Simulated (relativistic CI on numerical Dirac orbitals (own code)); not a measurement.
Method of calculation: Dirac-Coulomb-Breit CI, separate exchange-only KLI orbitals for each configuration, a model potential for QED, unscaled Slater integrals (own radial code, finite nucleus).

The strongest absorption lines from the ground level of an ion, among the configurations computed and to levels below about 584 eV (vacuum wavelength in nm, gf): 2.1255 (0.42), 2.1451 (0.16), 2.1452 (0.78), 2.1533 (0.2), 3.6534 (1.4e-05), 3.6600 (7.3e-06), 3.6928 (6.9e-06), 3.8620 (3.5e-06).

**Question.** Which ion is it?
A. Bi33+
B. Ac41+
C. Ac39+
D. Ac37+

**Answer.** C. Ac39+ has 50 electrons and the ground level 4s2.4p6.4d10.4f4 5I_4; the strongest line goes to 4s2.4p6.4d10.4f3.5d 3H°_4. The pattern of lines fixes the number of electrons, and along that sequence the line energies rise steadily with the charge (about as its square where n changes within one kind of shell, about linearly where n is kept but much faster in heavy ions where fine structure, which grows about as Z⁴, sets the gap, and irregularly where shells cross), which fixes Z. Configurations outside the model, such as inner-shell arrays, can give stronger lines. At this charge energies of transitions that change n are usually good to better than 1 %, and those within a shell (Δn = 0) to a few per cent. Terms inside the open d or f shell come out 10 to 20 % too wide with unscaled integrals.

LS names give the leading component of a level, which can be under half, so a name can repeat, a term be missing and a line seem to break the LS rules.

Run time: the calculation behind this took 2.2 s on one thread (processor not recorded).
